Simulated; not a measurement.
Input:

Input:
```yaml
crystal:
  periodic: [false, false, false]
  atoms:
    - {symbol: Ge, position_ang: [-0.01104719, -0.02428911, 0.76784213]}
    - {symbol: Br, position_ang: [1.09411213, -1.62548576, -0.38711500]}
    - {symbol: Br, position_ang: [-1.08401184, 1.64769295, -0.31491209]}
basis:
  gaussian:
    orbitals: cc-pVQZ
hamiltonian:
  xc: hf
total_charge: 1
magnetization: {spin_polarized: true, initial_magnetization: 1}
```

### Question
Which total energy does the run end on?

### Answer
-7220.11186 Eh (HF/cc-pVQZ). The basis has 204 functions.
